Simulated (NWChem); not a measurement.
System: BH2OClF2; SMILES of its parts FB(F)Cl.O

Input file for NWChem:

```
start job
memory heap 200 mb stack 900 mb global 1100 mb
geometry units angstroms noautoz
  B      0.267506     0.229207     0.003672
  F      0.724953     0.753721     1.162293
  F      0.764932     0.758490    -1.135660
  Cl    -0.062518    -1.544965    -0.002957
  O     -1.372535     0.986657    -0.027806
  H     -1.347996     1.613728    -0.774074
  H     -1.428511     1.520595     0.786013
end
basis spherical
  * library def2-svp
end
dft
  xc pbe0
  iterations 150
  mulliken
end
task dft energy
```

The geometry was optimised at B3LYP/6-31G* (spherical d).

### Question
Give the results of this calculation. (PBE0/def2-SVP.) Quantities: energy (Ha); highest occupied level (eV); orbital gap (eV); dipole (D).

### Answer
```yaml
energy (Ha): -760.51
highest occupied level (eV): -8.45
orbital gap (eV): 8.67
dipole (D): 4.82
```
